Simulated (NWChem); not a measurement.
```csv
,SMILES,formula,geometry optimised at
A,[SiH3][Se]F,SiH3SeF,B3LYP/6-31G* (spherical d)
B,[SeH]BF,BH2SeF,PBE0/def2-SVP
C,Cl[TeH],HTeCl,PBE0/def2-SVP
D,[Be]([CH3])[Br],CH3BeBr,B3LYP/6-31G* (spherical d)
```

Problem. Rank by lowest singlet excitation energy, lowest first, as NWChem gives it at LDA (Slater exchange, VWN5)/def2-SVPD, full TDDFT; def2 core potentials past Kr. Flexible species stand in one conformer each, which need not be the lowest.

Solution. C (2.14 eV), A (2.70 eV), B (5.65 eV), D (6.48 eV)
